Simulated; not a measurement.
CH2Si, SMILES `[C]=[SiH2]` (charge 0, multiplicity 1).

Cartesian coordinates (Å):
SMILES: [C]=[SiH2]
```xyz
4

C      1.7048    -0.1482     0.0054
Si    -0.0632     0.0041    -0.0002
H     -0.7077     1.3336    -0.0026
H     -0.9339    -1.1895    -0.0026
```
Charge 0, multiplicity 1.

Task: Give the natural occupations of the active orbitals, the CASSCF energy and the corrected energy for frozen-core SC-NEVPT2@CASSCF(2e,2o)/cc-pVTZ // B3LYP-D3(BJ)/def2-TZVP run with an electronic-structure code.

Result: 
| Property | Value |
|---|---|
| natural occupations | 1.88, 0.12 |
| CASSCF energy | -327.7968 Ha |
| corrected energy | -328.0129 Ha |
